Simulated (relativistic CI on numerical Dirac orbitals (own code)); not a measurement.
**Fr LXX: sensitivity of the levels to the model**

Base calculation: Dirac-Coulomb-Breit CI, KLI orbitals optimised for each configuration, model QED, unscaled Slater integrals.

CI space (outside the closed core [Ne]): 3s2 3p6, 3s2 3p5 3d, 3s 3p6 3d, 3s2 3p5 4s, 3s2 3p5 4p, 3s2 3p5 4d, 3s2 3p5 4f, 3s 3p6 4s, 3p6 3d2, 3p5 3d3, 3p5 3d2 4s, 3p5 3d2 4p, 3p5 3d2 4d, 3p5 3d2 4f, 3p6 3d 4s, 3p5 3d 4s2, 3p5 3d 4s 4p, 3p5 3d 4s 4d, 3p5 3d 4s 4f. Double excitations out of closed p, d and f shells are left out; levels of such configurations are missing from the list, as are those of other unlisted configurations, and high levels can miss mixing partners.

Variants: (1) only the first 3 configurations; (2) non-relativistic limit. Shifts of the energy above 3s2 3p6 1S_0, in eV, for the lowest level and the first level of each name with at least 55 % of one term (blank where a level changes its place among those of its configuration and J or its character, or is not in the variant):

```tsv
Level	Base	Δ(1)	Δ(2)
3s2 3p6 1S_0	0.00	0.00	0.00
3s2 3p5 3d 3P°_0	293.37	-0.30	-23.14
3s2 3p5 3d 3P°_1	308.51	-0.30	-38.28
3s2 3p5 3d 3F°_4	468.97	-0.31	-187.74
3s2 3p5 3d 3D°_3	489.79	-0.31	
3s2 3p5 3d 1P°_1	526.41	-0.30	
3s2 3p5 3d 3F°_2	1069.26	-0.31	
3s 3p6 3d 3D_1	1355.44	+0.04	-845.44
3s 3p6 3d 3D_2	1364.37	+0.08	-854.37
3s 3p6 3d 3D_3	1521.45	+0.02	-1011.45
3s 3p6 3d 1D_2	1539.02	+0.15	-1007.96
3p6 3d2 3F_2	2731.15		-1696.72
3p6 3d2 3P_0	2762.74		-1710.07
3p6 3d2 3F_3	2892.22		-1857.79
```

At this charge energies of transitions that change n are usually good to better than 1 %, and those within a shell (Δn = 0) to a few per cent.

Ionisation energy from the two ground configurations alone: base 8494.45 eV. The NIST ASD value (theoretical) is 8500 eV.

LS names give the leading component of a level, which can be under half, so a name can repeat, a term be missing and a line seem to break the LS rules.

Run times: 3 timed runs behind this needed 0.14 to 2.5 s of wall time each, on one thread of Arm Neoverse N1. The hosts were shared with other jobs, which can slow a run.
